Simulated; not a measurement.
The numbers below are computed, except where a source is named.
Species: U88+. Configuration: [He] 2s2.

Code: a radial shooting solver on a logarithmic mesh with Libxc functionals. Model: scalar-relativistic Kohn-Sham, r2SCAN, spin-polarised, spherical densities, finite nucleus; meta-GGA in the generalised Kohn-Sham scheme; Fermi nuclear charge, rms radius 5.8571 fm.

Energy parts (eV):
part                      energy
total                 -327681.92
kinetic                433033.55
electron-nucleus      -765462.83
Hartree                  7282.52
exchange-correlation    -2535.16

Orbitals (lengths in bohr, moments of r in powers of bohr; <r^-3> diverges for s and p1/2; r(90%) holds 90 % of the orbital's charge):
1s: occ. 2; eigenvalue (eV) -128316.5; r(90%) 0.0252
2s: occ. 2; eigenvalue (eV) -32325.39; r(90%) 0.0861
2p: occ. 0; eigenvalue (eV) -28796.77; <r^-3> 52450; r(90%) 0.0828
3s: occ. 0; eigenvalue (eV) -13573.14; r(90%) 0.190

The highest occupied level is 2s at -32325 eV. The density falls to 0.001 e/bohr^3 at r = 0.23 bohr. For comparison, the ionisation energy in NIST's Atomic Spectra Database is 32400 eV (theoretical). In exact Kohn-Sham theory the highest level is minus the ionisation energy; the functional's error, spin-orbit coupling or QED terms that a run lacks, the filling of open shells and the uncertainty of a tabulated value can all part the two. Summed over all electrons, <r^2> = 0.007798 bohr^2, which gives a Langevin (diamagnetic) susceptibility term of -0.00618 x 10^-6 cm^3/mol. The electron density at the nucleus is 6.584e+06 e/bohr^3 (large components only).

Beside tabulated values, note that scalar-relativistic runs lack spin-orbit coupling.

Timing: the calculation behind this took 0.05 s on one thread (processor not recorded).
